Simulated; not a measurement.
Results of a calculation; reference values are marked as such.
Task: All-electron atom: the californium ion Cf43+ in [Kr] 4d10 4f9. Level of theory: Dirac Kohn-Sham, exchange-only PBE, spin-unpolarised, spherical densities, finite nucleus; open shells fill j = l - 1/2 first; Fermi nuclear charge, rms radius 5.84 fm (estimated from 0.836 A^(1/3) + 0.57 fm) (a radial shooting solver on a logarithmic mesh with Libxc functionals).

Spin-orbit splittings of the eigenvalues, e(l+1/2) - e(l-1/2), with zeta = 2 splitting/(2l+1) and mean radii in bohr:

| shell | occ. | splitting (eV) | zeta (eV) | <r> j=l-1/2 | <r> j=l+1/2 |
|---|---|---|---|---|---|
| 2p | 6 | 5270 | 3514 | 0.04099 | 0.05206 |
| 3p | 6 | 1244 | 829.2 | 0.1245 | 0.1441 |
| 3d | 10 | 243.4 | 97.37 | 0.1237 | 0.1293 |
| 4p | 6 | 361.4 | 240.9 | 0.2771 | 0.3106 |
| 4d | 10 | 67.89 | 27.16 | 0.3011 | 0.3102 |
| 4f | 9 | ? | ? | 0.2858 | 0.2899 |
| 5p | 0 | 134.2 | 89.48 | 0.5177 | 0.5631 |

Estimate the 4f splitting.

Result: 20.04 eV (zeta = 5.726 eV).

Cost: the run behind this took 0.13 s on one thread (processor not recorded).
